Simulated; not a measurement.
Ac11+, 78 electrons, occupied as [Xe] 4f14 5d10. Calculated with a radial shooting solver on a logarithmic mesh with Libxc functionals: Dirac Kohn-Sham, PBE, spin-unpolarised, spherical densities, finite nucleus; Fermi nuclear charge, rms radius 5.6697 fm.

Radial electron density D(r) = 4 pi r^2 rho(r):

```
   r/bohr * D(r) (the largest magnitude, 167, reaches the edge; | marks zero)
 0.001115 |      *
 0.001463 |         *
 0.001921 |              *
 0.002521 |                   *
 0.003309 |                         *
 0.004343 |                                *
 0.005701 |                                      *
 0.007483 |                                           *
 0.009822 |                                            *
  0.01289 |                                          *
  0.01692 |                                       *
  0.02221 |                                       *
  0.02916 |                                              *
  0.03827 |                                                      *
  0.05063 |                                                      *
  0.06646 |                                              *
  0.08724 |                                             *
   0.1145 |                                                     *
   0.1503 |                                                *
   0.1973 |                                 *
    0.259 |                                  *
   0.3399 |                                    *
   0.4461 |                      *
   0.5856 |            *
   0.7686 |          *
    1.009 |      *
    1.324 | *
    1.738 *
    2.282 *
    2.995 *
```

D(r) has 4 maxima, at r = 0.00936, 0.0442, 0.123, 0.309 bohr, and minima at 0.0189, 0.0780, 0.221 bohr, inside which lie 2.05, 10.94, 30.21 electrons.

Run time: the run behind this took 0.15 s of wall time on one thread (processor not recorded).
